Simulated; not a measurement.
Species: Ds I. Configuration: [Rn] 5f14 6d9 7s1 (a chosen configuration; the ground configuration is not known).

Method: Dirac Kohn-Sham, PBE, spin-unpolarised, spherical densities, finite nucleus; open shells fill j = l - 1/2 first; Fermi nuclear charge, rms radius 6.05 fm (estimated from 0.836 A^(1/3) + 0.57 fm); computed with a radial shooting solver on a logarithmic mesh with Libxc functionals.

Energy parts (eV):
| part | energy |
|---|---|
| total | -1226197.97 |
| kinetic | 1715054.82 |
| electron-nucleus | -3363402.43 |
| Hartree | 440588.48 |
| exchange-correlation | -18438.85 |

Orbitals (lengths in bohr, moments of r in powers of bohr; <r^-3> diverges for s and p1/2):
| orbital | occ. | eigenvalue (eV) | <r^-3> | <r> |
|---|---|---|---|---|
| 1s1/2 | 2 | -182191.0 | - | 0.01017 |
| 2s1/2 | 2 | -36678.80 | - | 0.04172 |
| 2p1/2 | 2 | -35721.31 | - | 0.03253 |
| 2p3/2 | 4 | -25936.93 | 69090 | 0.04556 |
| 3s1/2 | 2 | -9767.789 | - | 0.1103 |
| 3p1/2 | 2 | -9297.675 | - | 0.1021 |
| 3p3/2 | 4 | -6942.687 | 18610 | 0.1253 |
| 3d3/2 | 4 | -6200.923 | 3368 | 0.1069 |
| 3d5/2 | 6 | -5789.077 | 2277 | 0.1133 |
| 4s1/2 | 2 | -2752.785 | - | 0.2368 |
| 4p1/2 | 2 | -2523.446 | - | 0.2324 |
| 4p3/2 | 4 | -1857.796 | 5407 | 0.2750 |
| 4d3/2 | 4 | -1499.223 | 953.7 | 0.2666 |
| 4d5/2 | 6 | -1389.574 | 622.0 | 0.2781 |
| 4f5/2 | 6 | -918.4241 | 168.1 | 0.2577 |
| 4f7/2 | 8 | -886.4244 | 152.8 | 0.2630 |
| 5s1/2 | 2 | -693.9827 | - | 0.4707 |
| 5p1/2 | 2 | -592.5775 | - | 0.4791 |
| 5p3/2 | 4 | -405.2723 | 1513 | 0.5640 |
| 5d3/2 | 4 | -257.1617 | 239.0 | 0.5996 |
| 5d5/2 | 6 | -230.3537 | 152.4 | 0.6257 |
| 6s1/2 | 2 | -116.8651 | - | 0.9785 |
| 6p1/2 | 2 | -81.6396 | - | 1.052 |
| 5f5/2 | 6 | -57.7337 | 29.22 | 0.7449 |
| 5f7/2 | 8 | -52.3783 | 25.99 | 0.7636 |
| 6p3/2 | 4 | -45.1879 | 271.0 | 1.299 |
| 7s1/2 | 1 | -7.9831 | - | 2.660 |
| 6d3/2 | 4 | -7.2085 | 22.91 | 1.841 |
| 6d5/2 | 5 | -4.8124 | 12.83 | 2.036 |
| 7p1/2 | 0 | -2.2937 | - | 3.675 |

The highest occupied level is 6d5/2 at -4.812 eV. Summed over all electrons, <r^2> = 80.08 bohr^2, which gives a Langevin (diamagnetic) susceptibility term of -63.4 x 10^-6 cm^3/mol. The electron density at the nucleus is 2.917e+07 e/bohr^3.

The calculation behind this needed 0.24 s of wall time on one thread (processor not recorded).
